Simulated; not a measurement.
Reaction (formal exchange of groups at a B–Si bond): `[SiH3][SiH2][BH][GeH3]` + ethane → `CC[BH][GeH3]` + disilane

Gas-phase electronic energies from the program, PBE0-D4/def2-TZVP geometries. CCSD(T)/CBS is the MP2 limit (def2-TZVPP, def2-QZVPP) plus CCSD(T) − MP2 in def2-TZVPP, frozen cores. This one scheme is used for every species. Functionals use def2-TZVPP. B3LYP here is the variant with VWN-RPA as its local correlation; programs differ in this. For Ge outer-core shells are correlated without core-valence functions, which leaves a few kJ/mol of doubt a bond. Scalar relativity is left out up to krypton. Each species was taken in one conformer, which may not be the lowest.

```tsv
level	ΔE (kJ/mol)	difference from CCSD(T)/CBS
PBE-D4	4.4	8.7
r2SCAN-D4	0.1	4.4
PBE0-D4	0.7	5.0
B3LYP-D4	-3.4	0.9
ωB97X-V	-7.9	-3.6
ωB97M-V	-9.6	-5.3
B2PLYP	-6.3	-2.0
PBE	3.0	7.3
r2SCAN	-0.3	4.0
PBE0	-0.8	3.5
B3LYP	-5.8	-1.5
HF/def2-TZVPP	-14.4	-10.1
MP2/def2-TZVPP	-7.5	-3.2
SCS-MP2/def2-TZVPP	-9.1	-4.8
CCSD/def2-TZVPP	-6.3	-2.0
CCSD(T)/def2-TZVPP	-4.2	0.1
HF/def2-QZVPP	-14.9	-10.6
MP2/def2-QZVPP	-7.8	-3.5
SCS-MP2/def2-QZVPP	-9.3	-5.0
HF/CBS(def2)	-14.9	-10.6
MP2/CBS(def2)	-7.6	-3.3
CCSD/CBS(def2)	-6.4	-2.1
CCSD(T)/CBS	-4.3	0
```

Largest T1 diagnostic among the species: 0.014.

From PBE to PBE0 (25 % exact exchange), in def2-TZVPP and without D4, ΔE moves by −3.8 kJ/mol. In def2-TZVPP, CCSD(T) changes the Hartree–Fock value by +10.1 kJ/mol (the triples alone add +2.1 kJ/mol) and MP2 changes it by +6.8 kJ/mol.

CCSD(T)/CBS has its own doubt, a few kJ/mol and more with outer-core shells, so smaller differences from it don't rank the levels.

Wall-clock times of runs on species here (8 to 13 atoms): PBE-D4/def2-TZVPP single point (4 runs), 0.75 to 3.8 s each on 2 to 4 threads; r2SCAN-D4/def2-TZVPP single point (4 runs), 1.1 to 7 s each on 2 to 4 threads; PBE0-D4/def2-TZVP relaxation (4 runs), 2.7 to 78 s each on 2 to 4 threads; CCSD(T)/def2-QZVPP single point, 4.8 min on 2 threads. The processor was Arm Neoverse V1 (where recorded). Some hosts were shared, and the program was a development build.
